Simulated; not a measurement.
Isomers of CH6ClNSi2, relaxed with PBE0-D4/def2-TZVP; electronic energies, one conformer each and not always the lowest. Functionals use def2-TZVPP; CBS adds triple-zeta CCSD(T) − MP2 to the MP2 limit of def2-TZVPP and def2-QZVPP.

(1) Order them by energy at frozen-core CCSD(T)/CBS, lowest first. (Best estimate.)
A. `Cl[SiH]1C[SiH2]N1`
B. `C=N[SiH]([SiH3])Cl`
C. `[SiH3][C@@H]1N[Si@H]1Cl`

(2) How do PBE-D4, ωB97M-V, PBE0-D4, B3LYP place them (kcal/mol, against `Cl[SiH]1C[SiH2]N1`)? (Best estimate.)

## Answers

(1) A (0.0 kcal/mol), B (51.0 kcal/mol), C (64.9 kcal/mol).

(2) The calculation gave: 
```tsv
isomer	PBE-D4	ωB97M-V	PBE0-D4	B3LYP
`C=N[SiH]([SiH3])Cl`	46.3	52.4	50.9	44.5
`[SiH3][C@@H]1N[Si@H]1Cl`	60.5	64.6	63.9	61.8
```

B3LYP here is the variant with VWN-RPA as its local correlation; programs differ in this.

Wall times of runs on species here: CCSD(T)/def2-TZVPP single point (3 runs), 2 to 2.8 min each. They ran on 4 threads of AMD EPYC 7B13 or Arm Neoverse V1. Shared hosts; development build.
